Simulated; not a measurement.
All-electron atom: Rf+ in [Rn] 5f14 6d1 7s2.

Calculated with a radial shooting solver on a logarithmic mesh with Libxc functionals: scalar-relativistic Kohn-Sham, exchange-only PBE, spin-unpolarised, spherical densities, finite nucleus; Fermi nuclear charge, rms radius 5.95 fm (estimated from 0.836 A^(1/3) + 0.57 fm).

Energy parts (eV):
| part | energy |
|---|---|
| total | -1046386.69 |
| kinetic | 1308919.46 |
| electron-nucleus | -2720237.60 |
| Hartree | 380865.96 |
| exchange | -15934.50 |

Orbitals (lengths in bohr, moments of r in powers of bohr; r(max) is where P^2 peaks; r(90%) holds 90 % of the orbital's charge):
| orbital | occ. | eigenvalue (eV) | <r> | r(90%) | r(max) |
|---|---|---|---|---|---|
| 1s | 2 | -157654.4 | 0.01124 | 0.0211 | 0.006353 |
| 2s | 2 | -30987.01 | 0.04712 | 0.0742 | 0.03947 |
| 2p | 6 | -24419.99 | 0.04576 | 0.0752 | 0.03521 |
| 3s | 2 | -8125.290 | 0.1222 | 0.180 | 0.1129 |
| 3p | 6 | -6350.578 | 0.1295 | 0.194 | 0.1191 |
| 3d | 10 | -5096.683 | 0.1187 | 0.183 | 0.09803 |
| 4s | 2 | -2219.088 | 0.2615 | 0.374 | 0.2503 |
| 4p | 6 | -1642.635 | 0.2876 | 0.414 | 0.2740 |
| 4d | 10 | -1164.731 | 0.2969 | 0.437 | 0.2764 |
| 4f | 14 | -694.0902 | 0.2851 | 0.436 | 0.2350 |
| 5s | 2 | -530.8023 | 0.5252 | 0.739 | 0.5051 |
| 5p | 6 | -343.5752 | 0.5997 | 0.851 | 0.5695 |
| 5d | 10 | -176.6053 | 0.6881 | 0.997 | 0.6317 |
| 6s | 2 | -84.3724 | 1.141 | 1.62 | 1.046 |
| 6p | 6 | -40.5855 | 1.456 | 2.11 | 1.281 |
| 5f | 14 | -24.6508 | 0.9409 | 1.48 | 0.7415 |
| 7s | 2 | -11.7084 | 3.075 | 4.48 | 2.660 |
| 6d | 1 | -8.5023 | 2.502 | 3.93 | 1.895 |

The highest occupied level is 6d at -8.502 eV. Summed over all electrons, <r^2> = 72.69 bohr^2, which gives a Langevin (diamagnetic) susceptibility term of -57.6 x 10^-6 cm^3/mol. The density falls to 0.001 e/bohr^3 at r = 4.61 bohr. For comparison, the ionisation energy in NIST's Atomic Spectra Database is 14.35 eV (theoretical). In exact Kohn-Sham theory the highest level is minus the ionisation energy, but local and semilocal functionals leave it too shallow, through self-interaction and a potential that decays too fast; potentials with the right tail come closer. The electron density at the nucleus is 1.951e+07 e/bohr^3 (large components only).

Beside tabulated values, note that spin-unpolarised runs miss the spin-polarisation part of the exchange energy of open shells, and scalar-relativistic runs lack spin-orbit coupling.

Timing: the calculation behind this needed 0.25 s of wall time on one thread (processor not recorded).
